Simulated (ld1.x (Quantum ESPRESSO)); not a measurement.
## Pseudopotential generation for cobalt: PAW, LDA (PZ), scalar-relativistic.

```
Element                 : Co
Generator               : ld1.x (Quantum ESPRESSO) 7.5
Type                    : PAW
Functional              : LDA (PZ)
Relativity              : scalar-relativistic
Frozen core             : [Ne]
Valence charge          : 17
Reference configuration : 3s2 3p6 3d7 4s1.5 4p0.5
Partial waves           : 3s (bound): rcut 1.05, rcutus 1.20 bohr; 4s (bound): rcut 1.05, rcutus 1.20 bohr; 3p (bound): rcut 1.15, rcutus 1.30 bohr; 4p (bound): rcut 1.15, rcutus 1.30 bohr; 3d (bound): rcut 0.75, rcutus 1.00 bohr; 3d channel at -0.4 Ry: rcut 0.75, rcutus 1.00 bohr; 4f channel at 0.05 Ry: rcut 1.20, rcutus 1.25 bohr
Local potential         : all-electron potential smoothed inside 0.90 bohr (lloc = -2)
Core correction         : Bessel-smoothed model core inside 0.50 bohr
Augmentation charge     : GAUSS, radius 0.75 bohr
```

All-electron outer shells of the reference configuration (LDA (PZ), scalar-relativistic, ld1.x):

| shell | level (eV) | outermost node (bohr) | outermost maximum (bohr) |
| --- | --- | --- | --- |
| 2s | -898.01 | 0.08 | 0.21 |
| 2p | -770.38 | – | 0.17 |
| 3s | -102.83 | 0.31 | 0.67 |
| 3p | -66.48 | 0.28 | 0.68 |
| 3d | -9.39 | – | 0.66 |
| 4s | -6.30 | 0.96 | 2.26 |
| 4p | -1.87 | 1.05 | 3.13 |

Question: Does the generator finish with these settings?

Answer: Yes, a potential is produced and its reference levels are reproduced.

Question: Estimate the cutoffs (Ry, on a coarse ladder) from which the occupation-weighted sum of valence levels, in a spherical-Bessel basis at the reference potential, stays within 10 and 1 mRy of its value at 400 Ry.

Answer: 110 Ry and 200 Ry.

Question: What does a ghost test show?

Answer: No extra level below or beside the all-electron valence levels (s, p, d, f tested).

Question: Is the overlap operator S = 1 + Σ q|β⟩⟨β| positive definite (Bessel basis up to 400 Ry)?

Answer: Yes: its lowest eigenvalue is 0.08 (s channel).

Question: Which valence shell sets the plane-wave cutoff?

Answer: 3d: its level needs 140 Ry to come within 1 mRy, against 70 Ry for 4p.

Question: Tests: 3s2 3p6 3d7 4s2 4p0; 3s2 3p6 3d7 4s1 4p0; 3s2 3p6 3d7 4s0 4p0; 3s2 3p6 3d7 4s1.5 4p0; 3s2 3p5 3d7 4s2 4p0; 3s2 3p6 3d6 4s0 4p0; 3s2 3p6 3d7.5 4s1.5 4p0. Which has the largest error in its energy relative to the reference configuration, and how large is it?

Answer: 3s2 3p5 3d7 4s2 4p0, with -21 meV (all-electron minus pseudo) on +71.24 eV.

Run time: the run behind this took 2.5 s of wall time on one thread (processor not recorded).
